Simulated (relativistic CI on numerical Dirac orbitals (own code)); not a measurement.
**Radial parameters of Ra XVII**

Method of calculation: Dirac-Coulomb-Breit CI, KLI orbitals optimised for each configuration, QED by a radiative potential, unscaled Slater integrals (own radial code, finite nucleus).

Slater integrals F^k, G^k are unscaled and averaged over j, outside the closed core [Kr] 4d10 4f14; ζ comes from projecting the Hamiltonian with its Breit term on Σ l·s of the shell.

- 5s2 5p6 5d4: F^2(5d,5d) = 119110, F^4(5d,5d) = 82003, ζ(5d) = 22511 cm⁻¹; <r>(5d) = 0.8862, <r^2>(5d) = 0.8816 (bohr units).
- 5s2 5p6 5d3 5f: F^2(5d,5d) = 119220, F^4(5d,5d) = 82066, ζ(5d) = 22728, F^2(5d,5f) = 103670, F^4(5d,5f) = 69681, G^1(5d,5f) = 126830, G^3(5d,5f) = 80426, G^5(5d,5f) = 58314, ζ(5f) = 2584.9 cm⁻¹; <r>(5d) = 0.8848, <r^2>(5d) = 0.8791, <r>(5f) = 1.056, <r^2>(5f) = 1.264 (bohr units).
- 5s2 5p5 5d5: ζ(5p) = 233420, F^2(5d,5d) = 119260, F^4(5d,5d) = 82102, F^2(5p,5d) = 124270, G^1(5p,5d) = 153780, G^3(5p,5d) = 97919, ζ(5d) = 22700 cm⁻¹; <r>(5p) = 0.7804, <r^2>(5p) = 0.6814, <r>(5d) = 0.8848, <r^2>(5d) = 0.879 (bohr units).

(1) Give the Racah parameters of the d shell in 5s2 5p6 5d4.

In this model ζ of a weakly bound d, f or g electron outside closed shells comes out too small, for d by up to a factor of two or three and at times with the wrong sign; that of an outer p electron is too small as well.

Averages of the first 10 configurations, taken without configuration mixing, which lowers the lowest level and can move excited configurations by several eV; other configurations of the list can lie among them:

```
    Configuration  Parity  States  Average energy above the lowest level (eV)
      5s2 5p6 5d4    even     210                                        18.8
   5s2 5p6 5d3 5f     odd    1680                                       123.2
      5s2 5p5 5d5     odd    1512                                       126.8
   5s2 5p6 5d3 6s    even     240                                        99.0
   5s2 5p6 5d3 5g    even    2160                                       203.2
   5s2 5p6 5d3 6p     odd     720                                       131.8
       5s 5p6 5d5    even     504                                       217.3
5s2 5p6 5d2 5f 6s     odd    1260                                       205.0
5s2 5p6 5d2 6s 6p     odd     540                                       213.5
   5s2 5p6 5d3 6d    even    1200                                       173.7
```

## Answers

(1) B = F²/49 − 5F⁴/441 = 1501 cm⁻¹ and C = 35F⁴/441 = 6508 cm⁻¹.

The run behind this took 3.9 s of wall time on one thread of Arm Neoverse N1. The host was shared, so the time is rough.
